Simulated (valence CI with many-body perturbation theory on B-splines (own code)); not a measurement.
Results of a calculation; reference values are marked as such.
**Ladder of approximations for Hs⁹²⁺**

Level of theory: relativistic CI+MBPT: six valence electrons over a frozen Dirac-Fock core [Ne], a basis of 9 s, 9 p, 8 d, 6 f, 3 g, 1 h functions for each j, with the one-electron correlation potential Σ1 (screened to all orders), the two-electron term Σ2, the three-electron term Σ3, Breit, model QED; selected single and double excitations, second order for the rest, scaled by the run's own slope (own B-spline code, finite nucleus).

The last digits are not significant, and no measured levels were compared; by estimate large intervals hold to a few tenths of a per cent, small ones and those within an open d or f shell to about a per cent. Among the levels kept, up to 1500 cm⁻¹ of a level comes from second order outside the variational space, and about a tenth of that is noise between levels of different J, which matters for small intervals.

Each rung adds one term. CI alone is the Dirac-Coulomb CI over the frozen core; QED comes last and gives the full result, which names the levels. Energies are above (3s^2 3p1/2^2 3p3/2^2) J=2 on the same rung, in Ry.

Levels are named by their leading jj configuration (3d3/2^4 stands for four electrons in 3d with j = 3/2), which in mixed levels can hold well under half, so a name can repeat and another be missing.

| Level | CI alone |
| --- | --- |
| (3s^2 3p1/2^2 3p3/2^2) J=0 | 2.26 |
| (3s^2 3p1/2^2 3p3/2 3d3/2) J=2 | 28.89 |
| (3s^2 3p1/2^2 3p3/2 3d3/2) J=3 | 30.06 |
| (3s^2 3p1/2^2 3p3/2 3d3/2) J=1 | 29.97 |
| (3s^2 3p1/2^2 3p3/2 3d3/2) J=0 | 29.86 |
| (3s^2 3p1/2^2 3d3/2^2) J=2 | 59.03 |
| (3s^2 3p1/2^2 3d3/2^2) J=0 | 61.93 |
| (3s^2 3p1/2^2 3p3/2 3d5/2) J=4 | 63.44 |
| (3s^2 3p1/2^2 3p3/2 3d5/2) J=2 | 64.51 |
| (3s^2 3p1/2^2 3p3/2 3d5/2) J=3 | 66.59 |
| (3s^2 3p1/2^2 3p3/2 3d5/2) J=1 | 67.86 |
| (3s^2 3p1/2^2 3d3/2 3d5/2) J=3 | 94.29 |
| (3s^2 3p1/2^2 3d3/2 3d5/2) J=2 | 95.53 |
| (3s^2 3p1/2^2 3d3/2 3d5/2) J=4 | 96.17 |
| (3s^2 3p1/2^2 3d3/2 3d5/2) J=1 | 96.08 |
| (3s^2 3p1/2^2 3d5/2^2) J=4 | 130.55 |

(1) What do these energies become with core correlation, Breit and QED?

(2) How does the ionisation energy move along the ladder, and which term matters most?

## Answers

(1) (3s^2 3p1/2^2 3p3/2^2) J=0 2.40 (+0.144); (3s^2 3p1/2^2 3p3/2 3d3/2) J=2 28.42 (-0.466); (3s^2 3p1/2^2 3p3/2 3d3/2) J=3 29.46 (-0.599); (3s^2 3p1/2^2 3p3/2 3d3/2) J=1 29.54 (-0.435); (3s^2 3p1/2^2 3p3/2 3d3/2) J=0 29.60 (-0.265); (3s^2 3p1/2^2 3d3/2^2) J=2 58.10 (-0.925); (3s^2 3p1/2^2 3d3/2^2) J=0 61.28 (-0.644); (3s^2 3p1/2^2 3p3/2 3d5/2) J=4 62.32 (-1.117); (3s^2 3p1/2^2 3p3/2 3d5/2) J=2 63.49 (-1.027); (3s^2 3p1/2^2 3p3/2 3d5/2) J=3 65.47 (-1.122); (3s^2 3p1/2^2 3p3/2 3d5/2) J=1 66.94 (-0.916); (3s^2 3p1/2^2 3d3/2 3d5/2) J=3 92.75 (-1.535); (3s^2 3p1/2^2 3d3/2 3d5/2) J=2 94.04 (-1.492); (3s^2 3p1/2^2 3d3/2 3d5/2) J=4 94.40 (-1.762); (3s^2 3p1/2^2 3d3/2 3d5/2) J=1 94.82 (-1.259); (3s^2 3p1/2^2 3d5/2^2) J=4 128.35 (-2.195).

(2) CI alone 14647, + Σ1 14648, + Σ2 14649, + Σ3 14648, + Breit 14630, + QED 14626 eV. The largest step is Breit, -17 eV. NIST lists 14600 ± 400 eV (theoretical).

Timing: the run behind this took 7.2 min of wall time on one thread of Intel Xeon at 2.3 GHz. The host was shared with other jobs.
